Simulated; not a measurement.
PBE against CCSD(T) for BaH2, multiplicity 1. Each level is taken at its own relaxed geometries (where no basis is named, def2-TZVP with def2 ECPs; no orbitals frozen; DFT functionals carry a dispersion term only where D3 is named).

The structure compared is the lowest at CCSD(T) among those that both levels reach and that pass the checks made (modes over 15 cm⁻¹, clear bonding, no singlet with degenerate open orbitals and, where defined, T1 under 0.022 for singlets or 0.03 for open shells and <S²> within 0.1 of the pure value). Its geometry at CCSD(T):

```xyz
3

Ba     0.0000     0.0000    -0.8083
H      1.9271     0.0000     0.4041
H     -1.9271     0.0000     0.4041
```
Charge 0, spin multiplicity 1.

| quantity | HF | PBE | MP2 | CCSD(T) | PBE − CCSD(T) |
|---|---|---|---|---|---|
| mean Ba–H bond (Å) | 2.340 | 2.262 | 2.274 | 2.277 | -0.014 |
| highest mode (cm⁻¹) | 1122 | 1145 | 1152 | 1126 | +19 |
| harmonic zero-point energy (kcal/mol) | 3.58 | 3.75 | 3.70 | 3.62 | +0.13 |

The ab initio and DFT runs are restricted. Only some starts were tried; other isomers or loose complexes may lie lower. Modes are matched by rank, not by symmetry. 

CCSD(T) is a level with limits of its own, so these are differences from it and not errors. Differences are taken before rounding.
CCSD(T): Frozen orbitals beyond the core potentials: 0.
Bonds are judged by distance (1.2 times the sum of covalent radii, 1.32 for bridging hydrogen, 1.5 where pieces are held stiffly; atoms across a flat four-ring of two O, N, S or halogen bridges, and doubly bridged s-block atoms, are not joined).
